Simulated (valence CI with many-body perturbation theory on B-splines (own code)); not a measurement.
**Basis-set convergence for At²⁰⁺**

Computed by configuration interaction combined with many-body perturbation theory (CI+MBPT): five valence electrons over a frozen Dirac-Fock core [Kr] 4d10 4f14, a basis of 9 s, 9 p, 8 d, 6 f, 3 g, 1 h functions for each j, with the one-electron correlation potential Σ1 (screened to all orders), the two-electron term Σ2, the three-electron term Σ3, Breit, model QED; selected single and double excitations, second order for the rest, scaled by the run's own slope (own B-spline code, finite nucleus).

No measured spectrum was set against this ion. As an estimate, levels hold to about 250 cm⁻¹ or 0.2 % of their energy and the worst to 1 %, as in measured heavy ions of charge 2 to 7. The list stops below the first excitations out of the core.

The reference run has the lowest level (5s^2 5p1/2^2 5p3/2) J=3/2 and an ionisation energy of 521.435 eV. Its largest variational space holds 19998 state functions.

Levels are named by their leading jj configuration (3d3/2^4 stands for four electrons in 3d with j = 3/2), which in mixed levels can hold well under half, so a name can repeat and another be missing.

Changed runs:
A. basis 6 s, 6 p, 5 d, 3 f, 1 g
B. basis 5 s, 5 p, 4 d, 2 f

Excitation energies of the reference run in cm⁻¹, and shifts in cm⁻¹:

```json
{"Level": "(5s^2 5p1/2 5p3/2^2) J=3/2", "Reference": "282244", "A": "-137", "B": "-382"}
{"Level": "(5s^2 5p1/2 5p3/2^2) J=5/2", "Reference": "304712", "A": "-27", "B": "+48"}
{"Level": "(5s^2 5p1/2 5p3/2^2) J=1/2", "Reference": "333167", "A": "+41", "B": "+269"}
{"Level": "(5s^2 5p3/2^3) J=3/2", "Reference": "619816", "A": "-73", "B": "-34"}
{"Level": "Ionisation energy (eV)", "Reference": "521.435", "A": "-0.047", "B": "-0.146"}
```

Time and hardware: 3 timed runs behind this took 68 to 95 s of wall time each, on one thread of Arm Neoverse V2. The hosts were shared, so the times are rough.
